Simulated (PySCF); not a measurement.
Exercise with solution: chemical shift, span and skew from a shielding tensor

Al(F)3(OH2) (AlF3H2O), SMILES O.[F][Al]([F])[F] (of its parts, which are bonded in the computed structure), neutral, multiplicity 1. Atoms are numbered in the order given.

```xyz
7

Al     0.2420     0.1331     0.0000
F      1.6308    -0.7946     0.0000
F     -0.2084     0.8844    -1.4369
F     -0.2084     0.8844     1.4369
O     -1.3002    -1.0987     0.0000
H     -1.8347    -0.8538     0.7854
H     -1.8347    -0.8538    -0.7854
```

Geometry: PBE-D3(BJ)/def2-SVP.

GIAO shieldings from B3LYP/pcSseg-1 (PySCF), non-relativistic, no solvent. The symmetric part of the tensor of F2 has the principal values 336.4, 344.3, 450.5 ppm. The same nucleus in CFCl3 has σ = 161.7 ppm at this level (PySCF, at its B3LYP-D3(BJ)/def2-TZVP geometry).

Task: Work out the isotropic shielding, the ¹⁹F shift against CFCl3, the span and the skew.

Result: 
σ(iso) = (σ11 + σ22 + σ33)/3 = 377.1 ppm. δ = σ(ref) − σ(iso) = 161.7 − (377.1) = -215.4 ppm.
Span Ω = σ33 − σ11 = 114.1 ppm. Skew κ = 3(σ(iso) − σ22)/Ω = 0.86. Tumbling in solution averages the tensor to δ; in a static solid the shielding alone would spread this spin-1/2 line over Ω.
